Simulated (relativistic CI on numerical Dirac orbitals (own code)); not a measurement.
# One change at a time: No²⁶⁺

Base calculation: Dirac-Coulomb-Breit CI, KLI orbitals optimised for each configuration, a model potential for QED, unscaled Slater integrals.

Configurations in the expansion (outside the closed core [Kr] 4d10): 4f¹⁴5s²5p⁶5d⁸, 4f¹⁴5s²5p⁶5d⁷5f, 4f¹⁴5s²5p⁵5d⁹, 4f¹⁴5s²5p⁶5d⁷6s, 4f¹⁴5s²5p⁶5d⁷5g, 4f¹⁴5s5p⁶5d⁹, 4f¹⁴5s²5p⁵5d⁸5f, 4f¹⁴5s²5p⁶5d⁷6p, 4f¹⁴5s²5p⁶5d⁶5f6s, 4f¹⁴5s²5p⁵5d⁸5g, 4f¹⁴5s²5p⁶5d⁶6s6p, 4f¹⁴5s5p⁶5d⁸5f, 4f¹⁴5s²5p⁶5d⁷6d, 4f¹⁴5s²5p⁵5d⁸6s, 4f¹⁴5s²5p⁶5d⁷6f, 4f¹⁴5s²5p⁶5d⁷7p, 4f¹⁴5s²5p⁵5d⁸6d, 4f¹³5s²5p⁶5d⁹, 4f¹⁴5p⁶5d⁹5f, 4f¹⁴5s²5p⁶5d⁶6s², 4f¹⁴5s²5p⁶5d⁵5f6s², 4f¹⁴5s²5p⁶5d⁵5g6s², 4f¹⁴5s²5p⁵5d⁶5f6s², 4f¹⁴5p⁶5d¹⁰, 4f¹⁴5p⁵5d¹⁰5f, 4f¹⁴5p⁶5d⁹6s, 4f¹⁴5p⁵5d¹⁰6s, 4f¹⁴5p⁵5d⁹5f6s. Double excitations out of closed p, d and f shells are left out; levels of such configurations are missing from the list, as are those of other unlisted configurations, and high levels can miss mixing partners. These lack a partner that the ground configuration has and come out too high: 4f¹⁴5s²5p⁵5d⁸5g, 4f¹⁴5s²5p⁵5d⁸6d.

Variants: (1) configuration mixing switched off. Shifts of the energy above 4f¹⁴5s²5p⁶5d⁸ ³F4, in cm⁻¹, for the lowest level and the first level of each name with at least 55 % of one term (blank where a level changes its place among those of its configuration and J or its character, or is not in the variant):

```json
{"Level": "4f¹⁴5s²5p⁶5d⁸ ³F4", "Base": "0", "Δ(1)": "0"}
{"Level": "4f¹⁴5s²5p⁶5d⁸ ³F3", "Base": "156743", "Δ(1)": "-1831"}
{"Level": "4f¹⁴5s²5p⁶5d⁸ ³P1", "Base": "185686", "Δ(1)": "+11"}
{"Level": "4f¹⁴5s²5p⁶5d⁸ ¹G4", "Base": "189408", "Δ(1)": "+626"}
{"Level": "4f¹⁴5s²5p⁶5d⁸ ³F2", "Base": "330339", "Δ(1)": "-3101"}
{"Level": "4f¹⁴5s²5p⁵5d⁹ ³F°4", "Base": "1228124", "Δ(1)": "+29955"}
{"Level": "4f¹⁴5s²5p⁶5d⁷5f ⁵I°8", "Base": "1305713", "Δ(1)": "-15140"}
{"Level": "4f¹⁴5s²5p⁶5d⁷6s ⁵F5", "Base": "1340747", "Δ(1)": "-18577"}
{"Level": "4f¹⁴5s²5p⁵5d⁹ ³P°0", "Base": "1401269", "Δ(1)": ""}
```

At this charge energies of transitions that change n are usually good to better than 1 %, and those within a shell (Δn = 0) to a few per cent. Terms inside the open d or f shell come out 10 to 20 % too wide with unscaled integrals.

Ionisation energy from the two ground configurations alone: base 768.136 eV. The NIST ASD value (theoretical) is 768 eV.

LS names give the leading component of a level, which can be under half, so a name can repeat, a term be missing and a line seem to break the LS rules.

Timing: two timed runs behind this took 10 s of wall time each, on one thread of Arm Neoverse V1. The hosts were shared with other jobs.
